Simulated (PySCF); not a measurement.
C6H6O, SMILES C#CCC1=CCO1. Coordinates come from a B3LYP-D3(BJ)/def2-SVP optimisation. This is a generated structure with no PubChem entry under its InChIKey; it may be hypothetical. The values are those of a single conformer.

Give the equilibrium geometry at B3LYP-D3(BJ)/def2-SVP (PySCF confirms it by a frequency run) as a Z-matrix. (Estimate from the structure and the level; the computed values follow.)

Several could match; the one computed here: 
```
C
C 1 1.3458
O 1 1.3821 2 98.74
H 2 1.0857 1 137.10 3 -179.49
C 3 1.4688 1 86.81 2 0.16
H 5 1.1017 3 110.34 1 118.40
H 5 1.1018 6 110.58 3 -122.44
C 1 1.4931 2 139.75 4 1.19
H 8 1.1022 1 108.14 2 3.76
H 8 1.1058 9 106.87 1 -116.80
C 8 1.4652 9 110.19 10 -118.50
C 11 1.2100 10 150.29 8 -179.87
H 12 1.0734 10 161.03 8 -179.19
```
Charge 0, spin multiplicity 1.
